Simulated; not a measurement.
Results of a calculation; reference values are marked as such.
Problem. Orbital eigenvalues (eV) of the hassium ion Hs2+, [Rn] 5f14 6d5 7s1, of relativity; Dirac values are averaged over j with weights 2j + 1. Spin-unpolarised spherical Kohn-Sham, PBEsol, point nucleus unless stated (finite: rms radius 5.9666 fm), a radial shooting solver on a logarithmic mesh with Libxc functionals. A level marked "c x" has the speed of light scaled by that factor and shares open shells by 2j + 1; other Dirac levels either fill j = l - 1/2 first or share by 2j + 1.

| shell | non-rel. |
|---|---|
| 4p | -1685.9 |
| 4d | -1367.2 |
| 4f | -918.75 |
| 5s | -447.36 |
| 5p | -374.75 |
| 5d | -243.53 |
| 6s | -82.295 |
| 5f | -79.108 |
| 6p | -59.717 |
| 6d | -25.587 |
| 7s | -18.180 |
| 7p (empty) | -13.363 |

Give the values at the level "Dirac, 2j+1 shares, finite nucleus".

Solution. 
shell       Dirac, 2j+1 shares, finite nucleus  change of magnitude (%)
4p                                     -1959.9                   +16.25
4d                                     -1356.4                    -0.79
4f                                     -845.10                    -8.02
5s                                     -652.62                   +45.88
5p                                     -446.19                   +19.06
5d                                     -236.09                    -3.05
6s                                     -123.18                   +49.69
5f                                     -61.616                   -22.11
6p                                     -70.212                   +17.58
6d                                     -23.107                    -9.69
7s                                     -23.843                   +31.15
7p (empty)                             -14.414                    +7.87

Of two timed runs behind this, the shorter took 0.17 s of wall time and the longer 0.28 s, on one thread (processor not recorded).
